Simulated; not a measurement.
Results of a calculation; reference values are marked as such.
Kinetic energies: the exact non-interacting value of the Kohn-Sham orbitals and orbital-free approximations, as 100 (|E| - |E exact|)/|E exact|, negative where the magnitude is too small. Species: Cd36+ [Ne] 3s2; Zn2+ [Ar] 3d10; Og [Rn] 5f14 6d10 7s2 7p6; Eu [Xe] 4f7 6s2; Tc [Kr] 4d5 5s2. Code: a radial shooting solver on a logarithmic mesh with Libxc functionals. Model: non-relativistic Kohn-Sham, exchange-only PBE, spin-polarised, spherical densities, point nucleus. Every spin shell is full or empty, so the densities are truly spherical. Functionals are evaluated on that one density, not self-consistently.

[
 {"functional": "exact (hartree)", "Cd36+": "4377.73", "Zn2+": "1776.80", "Og": "46322.0", "Eu": "10422.9", "Tc": "4204.26"},
 {"functional": "Thomas-Fermi", "Cd36+": "-6.56", "Zn2+": "-6.36", "Og": "-4.08", "Eu": "-5.02", "Tc": "-5.53"},
 {"functional": "von Weizsacker", "Cd36+": "-45.79", "Zn2+": "-50.62", "Og": "-68.94", "Eu": "-61.51", "Tc": "-56.30"},
 {"functional": "TF + vW", "Cd36+": "+47.65", "Zn2+": "+43.02", "Og": "+26.98", "Eu": "+33.48", "Tc": "+38.17"},
 {"functional": "TF + vW/5", "Cd36+": "+4.28", "Zn2+": "+3.52", "Og": "+2.13", "Eu": "+2.68", "Tc": "+3.21"},
 {"functional": "LC94", "Cd36+": "+0.17", "Zn2+": "-0.11", "Og": "+0.03", "Eu": "-0.01", "Tc": "+0.08"},
 {"functional": "Perdew 92", "Cd36+": "-0.53", "Zn2+": "-0.86", "Og": "-0.62", "Eu": "-0.73", "Tc": "-0.67"},
 {"functional": "Thakkar", "Cd36+": "-0.19", "Zn2+": "-0.56", "Og": "-0.89", "Eu": "-0.73", "Tc": "-0.51"},
 {"functional": "Pearson", "Cd36+": "-1.30", "Zn2+": "-1.30", "Og": "-0.74", "Eu": "-0.93", "Tc": "-0.96"},
 {"functional": "LKT", "Cd36+": "+26.75", "Zn2+": "+23.37", "Og": "+13.75", "Eu": "+17.47", "Tc": "+20.36"},
 {"functional": "PG1", "Cd36+": "+21.54", "Zn2+": "+18.51", "Og": "+10.68", "Eu": "+13.66", "Tc": "+16.04"},
 {"functional": "DePristo-Kress", "Cd36+": "+0.06", "Zn2+": "-0.20", "Og": "-0.22", "Eu": "-0.20", "Tc": "-0.06"}
]

Timing: 5 timed runs behind this needed 0.15 to 0.53 s of wall time each (median 0.3 s), on one thread (processor not recorded).
